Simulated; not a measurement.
A set of 12 reactions (ligand exchange), with CCSD(T)/CBS values in kJ/mol:

```
                                                                          reaction      ΔE
                                   `C[S][AlH][F]` + CH₃OH → `C[O][AlH][F]` + CH₃SH   -29.9
                      `[CH3][Zn][CH]=N` + `[SiH3]S` → `[CH3][Zn][S][SiH3]` + `C=N`  -139.7
                  `[SiH3]C([SiH3])(Cl)Cl` + H₂Te → `[SiH3][TeH]` + `[SiH3]C(Cl)Cl`   -61.3
               `N[SiH](O)S[SiH3]` + `OC(O)(O)O` → `OC(O)(O)O[SiH3]` + `N[SiH](O)S`   -16.5
             `[SiH3]C([SiH3])(Cl)Cl` + `C1NCS1` → `[SiH3]N1CSC1` + `[SiH3]C(Cl)Cl`   -45.5
                     `O[SiH](O)O` + `N[Si](F)(F)F` → `O[SiH](O)N[Si](F)(F)F` + H₂O    33.4
                     `B[CH2][GeH2][SeH]` + `CBNC` → `BN(C)BC` + `[CH3][GeH2][SeH]`   -82.2
                            `BC(B)=C` + `C[AsH][SiH3]` → `B[As](C)[SiH3]` + `BC=C`   -30.3
                    `C[SiH](F)[SiH2]F` + `N[SiH3]` → `F[SiH2]N[SiH3]` + `C[SiH2]F`  -103.2
                                                       `BN=C` + H₂S → `BS` + `C=N`    18.1
`OC(F)=C=N[SiH3]` + `C[O][Ga]([OH])[SH]` → `C[O][Ga]([SH])[O][SiH3]` + `N=C=C(O)F`   -50.7
                                `F[SiH2]OC[SeH]` + CH₃OH → `CO[SiH2]F` + `OC[SeH]`    -2.8
```

Isolated molecules relaxed with PBE0-D4/def2-TZVP; ΔE leaves out vibrations. CCSD(T)/CBS is the MP2 limit (def2-TZVPP, def2-QZVPP) plus CCSD(T) − MP2 in def2-TZVPP, frozen cores. This one scheme is used for every species. DFT in def2-TZVPP. B3LYP here is the variant with VWN-RPA as its local correlation; programs differ in this. def2 core potentials past Kr. For As, Ga, Ge, Se, Te outer-core shells are correlated without core-valence functions, which leaves a few kJ/mol of doubt a bond. Scalar relativity is left out up to krypton. Each species was taken in one conformer, which may not be the lowest. Close contacts that the SMILES don't draw, and that count in the energies: H···B 1.36 Å in `B[As](C)[SiH3]`.

Problem. Give the mean, mean absolute and largest difference (level minus CCSD(T)/CBS, kJ/mol) for: PBE-D4, r2SCAN-D4, PBE0-D4, B3LYP-D4, B2PLYP, r2SCAN, B3LYP, HF/def2-TZVPP, CCSD/def2-TZVPP, CCSD(T)/def2-TZVPP, HF/def2-QZVPP, SCS-MP2/def2-QZVPP, MP2/CBS(def2), CCSD/CBS(def2). (An estimate is asked.)

Solution. Computed: 
| level | mean | mean absolute | largest |
| --- | --- | --- | --- |
| PBE-D4 | 4.9 | 10.2 | -26.4 |
| r2SCAN-D4 | 1.3 | 4.7 | -15.4 |
| PBE0-D4 | 2.7 | 6.2 | 15.6 |
| B3LYP-D4 | 2.4 | 5.0 | 14.3 |
| B2PLYP | 0.6 | 5.5 | 11.3 |
| r2SCAN | 1.4 | 5.2 | -14.9 |
| B3LYP | 2.3 | 8.9 | 17.3 |
| HF/def2-TZVPP | -1.2 | 17.3 | 80.4 |
| CCSD/def2-TZVPP | -0.2 | 4.4 | 14.9 |
| CCSD(T)/def2-TZVPP | 0.1 | 2.6 | 6.7 |
| HF/def2-QZVPP | -1.6 | 17.9 | 81.4 |
| SCS-MP2/def2-QZVPP | -1.2 | 3.7 | 10.5 |
| MP2/CBS(def2) | -1.5 | 3.1 | -10.7 |
| CCSD/CBS(def2) | -0.3 | 2.5 | 11.1 |

The largest T1 diagnostic in the set is 0.016, for `BN=C` (customary mark 0.02).

CCSD(T)/CBS is a level of theory with its own doubt, and the functionals carry their triple-zeta basis error, so these figures describe this set and don't rank the functionals.

Wall times of runs on species here (3 to 14 atoms): PBE-D4/def2-TZVPP single point (44 runs), 0.2 to 3.9 s each on 2 to 4 threads, plus one NVIDIA H100 GPU for 2 of the runs; B3LYP-D4/def2-TZVPP single point (44 runs), 0.25 to 8.5 s each on 2 to 4 threads, plus one NVIDIA H100 GPU for 2 of the runs; r2SCAN-D4/def2-TZVPP single point (44 runs), 0.45 to 9 s each on 2 to 4 threads, plus one NVIDIA H100 GPU for 2 of the runs; MP2/def2-QZVPP single point (31 runs), 5.5 to 35 s each on 2 to 4 threads, plus one NVIDIA H100 GPU for 3 of the runs; PBE0-D4/def2-TZVP relaxation (44 runs), 0.6 s to 2.3 min each on 2 to 4 threads, plus one NVIDIA H100 GPU for 4 of the runs; PBE0-D4/def2-TZVP vibrational analysis (35 runs), 0.8 s to 4.2 min each on 2 to 4 threads, plus one NVIDIA H100 GPU for 2 of the runs. They ran on various AMD EPYC, Arm Neoverse and Intel Xeon processors (where recorded). Some hosts and some GPUs were shared, and the program was a development build.
